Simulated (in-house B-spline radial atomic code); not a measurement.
Inner-shell binding energies (edges) and X-ray emission energies of free atoms and ions, as differences of relaxed hole-state energies with first-order Breit, QED and recoil terms, without correlation or multiplet splittings, in NIST's listed ground configurations. For neutral atoms such line energies lie within some 1 to 5 eV of tabulated X-ray lines (up to 20 eV for the heaviest). Removing outer electrons raises all edges nearly alike, so lines move far less than edges. K = 1s, L1 = 2s, L2 = 2p1/2, M3 = 3p3/2, M4 = 3d3/2. A dash marks a subshell that is part filled or wasn't run, or a line left out. Computed with a B-spline radial code for spherical atoms: Dirac-Hartree-Fock, average of the configuration, finite nuclei.

| ion | configuration | K edge (eV) | L1 edge (eV) | K-L2 (eV) | K-M3 (eV) | L2-M4 (eV) |
| --- | --- | --- | --- | --- | --- | --- |
| Cm | [Rn] 5f7 6d1 7s2 | 128238 | 24540.5 | 104577 | 123383 | - |
| Cm+ | [Rn] 5f7 7s2 | 128247 | 24549.3 | 104577 | 123383 | 19425.2 |
| Cm2+ | [Rn] 5f8 | 128248 | 24549.7 | 104578 | 123383 | 19425.6 |
| Cm3+ | [Rn] 5f7 | 128264 | 24566.3 | 104577 | 123383 | 19425.2 |

Cost: 23 timed runs behind this took 2.1 to 3 s of wall time each (median 2.3 s), on one thread (processor not recorded).
